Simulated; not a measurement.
Fm IV, 97 electrons, occupied as [Rn] 5f11. All-electron calculation, Dirac Kohn-Sham, PBEsol, spin-unpolarised, spherical densities, finite nucleus; open shells fill j = l - 1/2 first; Fermi nuclear charge, rms radius 5.89 fm (estimated from 0.836 A^(1/3) + 0.57 fm). Program: a radial shooting solver on a logarithmic mesh with Libxc functionals.

X-ray form factor f0, the Fourier transform of the density (f0(0) = 97):

sin(theta)/lambda (1/angstrom)  f0 (electrons)
0.05                                    96.126
0.1                                     93.645
0.15                                    89.930
0.2                                     85.461
0.25                                    80.693
0.3                                     75.976
0.4                                     67.441
0.5                                     60.413
0.6                                     54.672
0.8                                     45.823
1                                       39.262
1.25                                    33.002
1.5                                     27.978
2                                       20.400

Cost: the run behind this took 0.47 s on one thread of Intel Xeon Platinum 8259CL. The host was shared with other jobs.
